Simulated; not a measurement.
Reactions of `[SiH3][Se]BCl`.

Isolated molecules relaxed with PBE0-D4/def2-TZVP; ΔE leaves out vibrations. CCSD(T)/CBS adds triple-zeta CCSD(T) − MP2 to the extrapolated MP2 energy (def2 sets, frozen cores). This one scheme is used for every species. DFT in def2-TZVPP. For Br, Ga, Se outer-core shells are correlated without core-valence functions, which leaves a few kJ/mol of doubt a bond. Scalar relativity is left out up to krypton. Each species was taken in one conformer, which may not be the lowest.

| reaction | r2SCAN-D4 (eV) | ωB97M-V (eV) | PBE-D4 (eV) | CCSD(T)/CBS(def2) (eV) |
| --- | --- | --- | --- | --- |
| `[SiH3][Se]BCl` + `C=C(N)S` → `C=C(N)S[SiH3]` + `ClB[SeH]` | -0.05 | -0.06 | -0.06 | -0.04 |
| `[SiH3][Se]BCl` + `C=CCC` → `C=CCC[SiH3]` + `ClB[SeH]` | 0.70 | 0.67 | 0.69 | 0.71 |
| `[SiH3][Se]BCl` + `OB(Cl)CF` → `FCB(Cl)O[SiH3]` + `ClB[SeH]` | -0.40 | -0.43 | -0.29 | -0.43 |
| `[SiH3][Se]BCl` + `C[SiH2][GaH2]` → `[SiH3][SiH2][GaH2]` + `C[Se]BCl` | 0.81 | 0.90 | 0.71 | 0.86 |
| `[SiH3][Se]BCl` + `C[SiH3]` → `[SiH3]C[Se][SiH3]` + `BCl` | 1.42 | 1.31 | 1.37 | 1.32 |
| `[SiH3][Se]BCl` + `NC(Cl)=[Se]` → `[SiH3]NC(Cl)=[Se]` + `ClB[SeH]` | 0.14 | 0.11 | 0.18 | 0.10 |
| `[SiH3][Se]BCl` + `O=C=[N][GaH][Cl]` → `[SiH3][Se][GaH][Cl]` + `O=C=NBCl` | -0.69 | -0.68 | -0.71 | -0.62 |
| `[SiH3][Se]BCl` + `NCN` → `NBCl` + `NC[Se][SiH3]` | -0.88 | -0.94 | -0.86 | -0.86 |
| `[SiH3][Se]BCl` + `BN` → `NB[Se][SiH3]` + `BCl` | 0.19 | 0.17 | 0.21 | 0.17 |
| `[SiH3][Se]BCl` + HBr → `ClBBr` + `[SiH3][SeH]` | -0.05 | -0.07 | -0.03 | -0.04 |

Largest T1 diagnostic: 0.016, for `O=C=NBCl`.

Wall-clock times of runs on species here (2 to 15 atoms): PBE-D4/def2-TZVPP single point (27 runs), 0.55 to 4.3 s each on 2 to 4 threads; PBE0-D4/def2-TZVP vibrational analysis (22 runs), 3.1 s to 3.1 min each on 2 to 4 threads, plus one NVIDIA H100 GPU for one of the runs. They ran on various AMD EPYC and Arm Neoverse processors (where recorded). Some hosts and some GPUs were shared, and the program was a development build.
